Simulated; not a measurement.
Ligand exchange: Zr(CH3)4 + C2H2O3S → Zr(CH3)3(OH) + C3H4O2S

Species: Zr(CH3)4, singlet; C2H2O3S `C#CS(=O)(=O)O`, singlet; Zr(CH3)3(OH), singlet; C3H4O2S `C#CS(C)(=O)=O`, singlet. The partners trade CH3 for OH: Zr–CH3 and S–OH bonds give way to Zr–OH and S–CH3.

Shapes, held fixed at every level: PBE0-D4/def2-TZVP. Flexible molecules stand in one conformer, not always the lowest. Programs: an electronic-structure code. Electronic energies: no zero-point or thermal term.

Question: Estimate ΔE of this reaction.

Answer: The highest level, CCSD(T)/def2-TZVPP, gives ΔE = -183.1 kJ/mol; the levels span -219.9 to -170.0. The column of differences is taken from that level and isn't an error. No measured value is set beside it here. For atoms past krypton def2 sets carry core potentials with scalar relativity. Outer-core shells of Zr are correlated, in sets that cover them unevenly.

```tsv
level	kind	ΔE (kJ/mol)	less CCSD(T)/def2-TZVPP
HF/def2-TZVPP	Hartree–Fock	-192.7	-9.6
SPW92/def2-TZVPP	LDA	-170.0	+13.1
BHLYP-D4/def2-TZVPP	global hybrid	-186.8	-3.7
B2PLYP/def2-TZVPP	double hybrid	-185.8	-2.7
MP2/def2-SVP	perturbation theory	-219.9	-36.8
CCSD(T)/def2-SVP	coupled cluster or CI	-219.2	-36.1
CCSD/def2-SVP	coupled cluster or CI	-219.3	-36.2
CCSD(T)/def2-TZVPP	coupled cluster or CI	-183.1	0.0
```

Time and hardware: 22 timed runs behind this (inputs of 8 to 17 atoms) needed 1.1 s to 2.7 min of wall time each (median 4.9 s), on 2 to 4 threads of various AMD EPYC and Arm Neoverse processors, plus one NVIDIA H100 GPU for 10 of the runs. The hosts and some GPUs were shared, and the program was a development build.
